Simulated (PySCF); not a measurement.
C5H7F, SMILES C=C/C(C)=C\F. Atoms are numbered in the order given.

```xyz
13

C      0.9539     2.0791     0.0000
C      0.8700     0.7388     0.0000
C     -0.3757    -0.0297     0.0000
C     -1.7018     0.6816     0.0000
C     -0.3462    -1.3734     0.0000
F      0.7990    -2.0712     0.0000
H      0.0689     2.7207     0.0000
H      1.9243     2.5810     0.0000
H      1.7900     0.1474     0.0000
H     -2.5425    -0.0273     0.0000
H     -1.8020     1.3294     0.8866
H     -1.8020     1.3294    -0.8866
H     -1.2290    -2.0188     0.0000
```
Charge 0, spin multiplicity 1.

Geometry: B3LYP-D3(BJ)/def2-SVP. The values are those of a single conformer.

Two levels are set side by side: PBE/pcSseg-1 (PySCF) and KT2/pcSseg-1 (PySCF). GIAO shifts against CFCl3 (¹⁹F), TMS (¹H), TMS (¹³C) at the same level; non-relativistic, no solvent, atoms listed together averaged. Differences are taken from unrounded values.

```csv
quantity,KT2
δ(¹³C) of C1 (ppm),111.1
δ(¹³C) of C2 (ppm),129.7
δ(¹³C) of C3 (ppm),117.8
δ(¹³C) of C4 (ppm),15.0
δ(¹³C) of C5 (ppm),149.5
δ(¹⁹F) of F6 (ppm),-148.9
δ(¹H) of H9 (ppm),7.19
δ(¹H) of H13 (ppm),6.92
```

Question: What does PBE give, and how far is it from KT2? (Estimate from the structure and the level; the computed values follow.)

Answer: 
| quantity | PBE | PBE minus KT2 |
|---|---|---|
| δ(¹³C) of C1 (ppm) | 119.1 | 8.0 |
| δ(¹³C) of C2 (ppm) | 138.1 | 8.5 |
| δ(¹³C) of C3 (ppm) | 124.9 | 7.1 |
| δ(¹³C) of C4 (ppm) | 16.0 | 0.9 |
| δ(¹³C) of C5 (ppm) | 157.2 | 7.7 |
| δ(¹⁹F) of F6 (ppm) | -133.7 | 15.2 |
| δ(¹H) of H9 (ppm) | 7.38 | 0.18 |
| δ(¹H) of H13 (ppm) | 6.96 | 0.04 |

Rough cost on one machine, each run with all the roots and properties that it gave: KT2 against PBE within a factor of 2.
